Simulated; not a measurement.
Reactions of `O=C(O)C[SiH3]`.

Program: an electronic-structure code. Geometries: PBE0-D4/def2-TZVP. ΔE: electronic, gas phase. CCSD(T)/CBS adds triple-zeta CCSD(T) − MP2 to the extrapolated MP2 energy (def2 sets, frozen cores). This one scheme is used for every species. DFT in def2-TZVPP. def2 core potentials past Kr. For Sb, Sn outer-core shells are correlated without core-valence functions, which leaves a few kJ/mol of doubt a bond. Each species was taken in one conformer, which may not be the lowest.

```json
{"reaction": "`O=C(O)C[SiH3]` + `[OH][SbH2]` → `[SiH3]C[O][SbH2]` + `O=CO`", "PBE0-D4 (kJ/mol)": "96"}
{"reaction": "`O=C(O)C[SiH3]` + `Cl[CH2][SnH3]` → `[SiH3][SnH2][CH2]Cl` + acetic acid", "PBE0-D4 (kJ/mol)": "-45"}
{"reaction": "`O=C(O)C[SiH3]` + `[NH2][Al]([NH2])[OH]` → `[NH2][Al]([NH2])[O][SiH3]` + acetic acid", "PBE0-D4 (kJ/mol)": "-115"}
{"reaction": "`O=C(O)C[SiH3]` + `BO` → `BOC[SiH3]` + `O=CO`", "PBE0-D4 (kJ/mol)": "90"}
{"reaction": "`O=C(O)C[SiH3]` + `CC(C)C` → `CC(C)(C)C(=O)O` + `C[SiH3]`", "PBE0-D4 (kJ/mol)": "-9"}
{"reaction": "`O=C(O)C[SiH3]` + `O[SiH](F)[SiH3]` → `F[SiH]([SiH3])O[SiH3]` + acetic acid", "PBE0-D4 (kJ/mol)": "-103"}
{"reaction": "`O=C(O)C[SiH3]` + `NC(N)S` → `NC(N)([SiH3])S` + acetic acid", "PBE0-D4 (kJ/mol)": "13"}
{"reaction": "`O=C(O)C[SiH3]` + `[CH3][Al]([F])[SH]` → `[CH3][Al]([F])[S][SiH3]` + acetic acid", "PBE0-D4 (kJ/mol)": "-71"}
{"reaction": "`O=C(O)C[SiH3]` + `CB(C)N` → `CB(C)N[SiH3]` + acetic acid", "PBE0-D4 (kJ/mol)": "-42"}
```

Task: Give the CCSD(T)/CBS values in the same order. (Best estimate.)

Result: the program gave: 98, -41, -120, 92, -14, -110, 15, -68, -47 kJ/mol.

Largest T1 diagnostic: 0.016, for `O=CO`.

Wall times of runs on species here (5 to 17 atoms): PBE0-D4/def2-TZVPP single point (22 runs), 0.65 to 13 s each on 2 to 4 threads, plus one NVIDIA H100 GPU for one of the runs; PBE0-D4/def2-TZVP vibrational analysis (17 runs), 13 s to 5 min each on 2 to 4 threads. They ran on various AMD EPYC, Arm Neoverse and Intel Xeon processors (where recorded). Some hosts and some GPUs were shared, so the times are rough. The program was a development build.
